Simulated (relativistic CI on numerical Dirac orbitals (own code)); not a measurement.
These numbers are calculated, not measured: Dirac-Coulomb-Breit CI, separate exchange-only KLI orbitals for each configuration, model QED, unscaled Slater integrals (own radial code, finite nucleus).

The strongest absorption lines from the ground level of an ion, among the configurations computed and to levels below about 38500 eV (vacuum wavelength in nm, gf): 0.03918 (0.74), 0.03919 (1.2), 0.03920 (1.6), 0.04235 (0.79), 0.05595 (4), 0.05600 (1.3), 0.11330 (0.75), 0.11498 (0.74).

Problem. Which ion is it?
A. Ds CIII
B. Og CXI
C. Ds CV
D. No XCV

Solution. A. Ds CIII has 8 electrons and the ground level 2s²2p⁴ ³P2; the strongest line goes to 2s²2p³3d ³D°3. The pattern of lines fixes the number of electrons, and along that sequence the line energies rise steadily with the charge (about as its square where n changes within one kind of shell, about linearly where n is kept but much faster in heavy ions where fine structure, which grows about as Z⁴, sets the gap, and irregularly where shells cross), which fixes Z. Configurations outside the model, such as inner-shell arrays, can give stronger lines. At this charge energies of transitions that change n are usually good to better than 1 %, and those within a shell (Δn = 0) to a few per cent.

LS names give the leading component of a level, which can be under half, so a name can repeat, a term be missing and a line seem to break the LS rules.

Time and hardware: the calculation behind this took 1 s of wall time on one thread (processor not recorded).
